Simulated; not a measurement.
Species: the manganese ion Mn4+. Configuration: [Ar] 3d3 (the NIST ground configuration).

All-electron calculation, non-relativistic Kohn-Sham, revPBE, spin-unpolarised, spherical densities, point nucleus. Program: a radial shooting solver on a logarithmic mesh with Libxc functionals.

Energy parts (eV):
| part | energy |
|---|---|
| total | -31204.707 |
| kinetic | 31181.859 |
| electron-nucleus | -72920.415 |
| Hartree | 11895.801 |
| exchange-correlation | -1361.952 |

Orbitals (lengths in bohr, moments of r in powers of bohr):
| orbital | occ. | eigenvalue (eV) | <r^4> | <r^2> | <1/r> |
|---|---|---|---|---|---|
| 1s | 2 | -6433.624 | 0.00006598 | 0.005082 | 24.52 |
| 2s | 2 | -793.1035 | 0.01542 | 0.09404 | 5.224 |
| 2p | 6 | -688.1762 | 0.01164 | 0.07568 | 5.170 |
| 3s | 2 | -140.7947 | 1.040 | 0.8110 | 1.676 |
| 3p | 6 | -110.3094 | 1.331 | 0.8906 | 1.566 |
| 3d | 3 | -60.9460 | 2.701 | 1.144 | 1.312 |
| 4s | 0 | -41.9169 | 40.52 | 5.299 | 0.6143 |
| 4p | 0 | -34.4131 | 61.40 | 6.490 | 0.5528 |

The highest occupied level is 3d at -60.946 eV. The density falls to 0.001 e/bohr^3 at r = 2.53 bohr.

Cost: the calculation behind this took 0.08 s on one thread (processor not recorded).
